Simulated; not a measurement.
Computed with an electronic-structure code on PBE0-D4/def2-TZVP structures; ΔE is electronic, products minus reactants. CCSD(T)/CBS is the MP2 limit (def2-TZVPP, def2-QZVPP) plus CCSD(T) − MP2 in def2-TZVPP, frozen cores. This one scheme is used for every species. Functionals use def2-TZVPP. HSE06 is defined as in plane-wave codes. Each species was taken in one conformer, which may not be the lowest.

`[NH2][AlH][SiH2]S` + `BC` → `BC[SiH2]S` + `[NH2][AlH2]`  (formal exchange of groups at the Si–Al bond)

`[NH2][AlH][SiH2]S`:

Cartesian coordinates in Å:
```
N 1.567 -1.518 0.805
Al 0.303 -0.291 0.929
Si -0.353 0.984 -1.054
S -2.505 0.856 -1.213
H 2.081 -1.734 -0.034
H 1.866 -2.116 1.559
H -0.422 -0.102 2.329
H 0.087 2.411 -1.067
H 0.117 0.385 -2.335
H -2.742 1.125 0.082
```

`BC`:

Z-matrix (Å, degrees):
```
C
B 1 1.548
H 1 1.091 2 115.2
H 1 1.105 2 103.3 3 -114.8
H 1 1.091 2 115.2 3 130.4
H 2 1.199 1 120.9 3 -157.0
H 2 1.199 1 120.9 3 26.7
```

`BC[SiH2]S`:

Cartesian coordinates in Å:
```
B -0.045 1.530 -1.089
C 0.179 0.803 0.245
Si -0.309 -1.007 0.011
S -0.252 -2.085 1.858
H -1.099 2.044 -1.333
H 0.805 1.537 -1.932
H -0.451 1.148 1.069
H 1.227 0.753 0.559
H 0.591 -1.643 -0.985
H -1.718 -1.137 -0.433
H 1.073 -1.943 2.030
```

`[NH2][AlH2]`:

Z-matrix (Å, degrees):
```
N
Al 1 1.766
H 1 1.007 2 124.9
H 1 1.007 2 124.9 3 180.0
H 2 1.583 1 117.9 3 -180.0
H 2 1.583 1 117.9 3 0.0
```

```csv
level,ΔE (kJ/mol)
HSE06-D4,-2.6
BHLYP-D4,-10.7
B2PLYP,-11.3
r2SCAN,-8.0
PBE0,-1.4
CCSD/def2-SVP,-8.8
SCS-MP2/def2-TZVPP,-18.4
HF/CBS(def2),-12.6
```

(1) What does CCSD(T)/CBS give? (Best estimate.)

(2) What do rigid-rotor, harmonic-oscillator terms from PBE0-D4/def2-TZVP frequencies (298.15 K, 1 bar) make of the CCSD(T)/CBS value? (An estimate is asked.)

Largest T1 diagnostic among the species: 0.013.

Answers

(1) The program gave: -11.9 kJ/mol. The listed levels differ from it by 9.3, 1.2, 0.6, 3.9, 10.5, 3.1, -6.5, -0.7 kJ/mol.

(2) Computed: ΔZPE = -4.9 kJ/mol, ΔH = -18.8 kJ/mol, ΔS = -25 J/(mol·K), ΔG = -11.5 kJ/mol. Modes under 50 cm⁻¹ make the entropy rough.

From BLYP to BHLYP (50 % exact exchange), in def2-TZVPP and without D4, ΔE moves by −7.2 kJ/mol. Leaving LDA and LC-ωPBE aside and taking each functional with its dispersion term where it has one, the values, not all of them listed here, spread over 18.0 kJ/mol, from B97M-V to PBE-D4. LDA lies −7.6 kJ/mol from PBE without D4.

CCSD(T)/CBS has its own doubt, a few kJ/mol and more with outer-core shells, so smaller differences from it don't rank the levels.

Wall times of runs on species here (6 to 11 atoms): CCSD(T)/def2-SVP single point (4 runs), 0.81 to 4.3 s each on 2 threads; PBE0-D4/def2-TZVPP single point (4 runs), 1.3 to 4.7 s each on 2 threads; BHLYP-D4/def2-TZVPP single point (4 runs), 1.4 to 5.5 s each on 2 threads; MP2/def2-QZVPP single point (2 runs), 21 to 33 s each on 2 threads; CCSD(T)/def2-QZVPP single point (2 runs), 6.5 to 77 s each on 2 threads, plus one NVIDIA H100 GPU for one of the runs; PBE0-D4/def2-TZVP vibrational analysis (4 runs), 38 s to 3.4 min each on 2 threads. They ran on Arm Neoverse V1 or Intel Xeon 6975P-C (where recorded). Some hosts and some GPUs were shared, and the program was a development build.
